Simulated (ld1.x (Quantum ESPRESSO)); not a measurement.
# PBEsol TM dataset for holmium (Ho), fully relativistic all-electron reference.

ld1.x (Quantum ESPRESSO) 7.5 input, shortened:

```
&input
   title='Ho', zed=67., rel=2, dft='PBESOL', iswitch=3,
   config='[Xe] 4f11 5d0 6s2 6p0', rel_dist='average'
 /
 &inputp
   pseudotype=2, tm=.true., lloc=0,
   nlcc=.false.
 /
4
5P  2  1   6.00   0.00  2.25  2.25  0.0
5D  3  2   0.00   0.00  2.20  2.20  0.0
4F  4  3  11.00   0.00  0.85  0.85  0.0
5S  1  0   2.00   0.00  1.65  1.65  0.0
 &test
   configts(1)='4f11 5s2 5p6 5d0 6s2 6p0'
 /
```

Open shells are filled in proportion to 2j + 1 (rel_dist='average').

Occupied shells without a wave of their own: 6s. They enter only through the test configuration that unscreens the potential.

**Question.** Does the generator finish with these settings?

**Answer.** Yes, a potential is produced.

**Question.** Tests: 4f11 5s2 5p6 5d0 6s1 6p0; 4f11 5s2 5p6 5d0 6s0 6p0; 4f10 5s2 5p6 5d0 6s0 6p0; 4f11 5s2 5p6 5d0 6s1.5 6p0; 4f10 5s2 5p6 5d0 6s2 6p0; 4f12 5s2 5p6 5d0 6s0 6p0; 4f10 5s2 5p6 5d1 6s1 6p0. Which has the largest error in its energy relative to the reference configuration, and how large is it?

**Answer.** 4f10 5s2 5p6 5d0 6s0 6p0, with -1079 meV (all-electron minus pseudo) on +43.94 eV.

A Bessel basis up to 400 Ry misses an occupied level by 0.37 Ry, so cutoffs and ghosts were not judged.

The calculation behind this took 6.2 s on one thread (processor not recorded).
